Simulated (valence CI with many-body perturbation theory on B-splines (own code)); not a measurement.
The numbers below are computed, except where a source is named.
# Ds⁹⁷⁺: what each term of the Hamiltonian does

Level of theory: configuration interaction combined with many-body perturbation theory (CI+MBPT): three valence electrons over a frozen Dirac-Fock core [Ne], radial functions for each j: 11 s, 11 p, 9 d, 7 f, 5 g, 2 h, 1 i, with the one-electron correlation potential Σ1 (screened to all orders), the two-electron term Σ2, the three-electron term Σ3, Breit, model QED; selected single and double excitations, second order for the rest (own B-spline code, finite nucleus).

No measured spectrum was set against this ion. As an estimate, large intervals hold to a few tenths of a per cent, small ones and those within an open d or f shell to about a per cent.

Each rung adds one term. CI alone is the Dirac-Coulomb CI over the frozen core; QED comes last and gives the full result, which names the levels. Energies are above (3s^2 3p1/2) J=1/2 on the same rung, in eV.

Levels are named by their leading jj configuration (3d3/2^4 stands for four electrons in 3d with j = 3/2), which in mixed levels can hold well under half, so a name can repeat and another be missing. Letters in brackets count levels of one name in rising energy.

| Level | CI alone |
| --- | --- |
| (3s 3p1/2^2) J=1/2 | 320.4 |
| (3s^2 3p3/2) J=3/2 | 2760.7 |
| (3s 3p1/2 3p3/2) J=3/2 [a] | 3024.6 |
| (3s 3p1/2 3p3/2) J=5/2 | 3059.7 |
| (3s 3p1/2 3p3/2) J=3/2 [b] | 3083.1 |
| (3s 3p1/2 3p3/2) J=1/2 | 3107.7 |
| (3s^2 3d3/2) J=3/2 | 3169.0 |
| (3s 3p1/2 3d3/2) J=3/2 [a] | 3375.7 |
| (3s 3p1/2 3d3/2) J=5/2 | 3414.6 |
| (3p1/2^2 3p3/2) J=3/2 | 3411.0 |
| (3s 3p1/2 3d3/2) J=1/2 | 3462.6 |
| (3s 3p1/2 3d3/2) J=3/2 [b] | 3487.7 |
| (3s^2 3d5/2) J=5/2 | 3655.9 |
| (3p1/2^2 3d3/2) J=3/2 | 3762.2 |
| (3s 3p1/2 3d5/2) J=5/2 [a] | 3925.3 |
| (3s 3p1/2 3d5/2) J=7/2 | 3956.7 |

(1) What do these energies become with core correlation, Breit and QED?

(2) How does the ionisation energy move along the ladder, and which term matters most?

Results:

(1) (3s 3p1/2^2) J=1/2 322.7 (+2.32); (3s^2 3p3/2) J=3/2 2731.3 (-29.42); (3s 3p1/2 3p3/2) J=3/2 [a] 2997.0 (-27.65); (3s 3p1/2 3p3/2) J=5/2 3028.6 (-31.10); (3s 3p1/2 3p3/2) J=3/2 [b] 3051.5 (-31.59); (3s 3p1/2 3p3/2) J=1/2 3079.2 (-28.46); (3s^2 3d3/2) J=3/2 3133.7 (-35.30); (3s 3p1/2 3d3/2) J=3/2 [a] 3341.9 (-33.78); (3s 3p1/2 3d3/2) J=5/2 3376.5 (-38.08); (3p1/2^2 3p3/2) J=3/2 3381.0 (-29.98); (3s 3p1/2 3d3/2) J=1/2 3427.9 (-34.68); (3s 3p1/2 3d3/2) J=3/2 [b] 3453.8 (-33.83); (3s^2 3d5/2) J=5/2 3611.1 (-44.83); (3p1/2^2 3d3/2) J=3/2 3729.7 (-32.55); (3s 3p1/2 3d5/2) J=5/2 [a] 3882.7 (-42.59); (3s 3p1/2 3d5/2) J=7/2 3909.7 (-46.96).

(2) CI alone 18686, + Σ1 18688, + Σ2 18688, + Σ3 18688, + Breit 18640, + QED 18634 eV. The largest step is Breit, -49 eV. NIST lists 18600 ± 400 eV (theoretical).

Cost: the calculation behind this took 83 s of wall time on one thread of Arm Neoverse V2. The host was shared, so the time is rough.
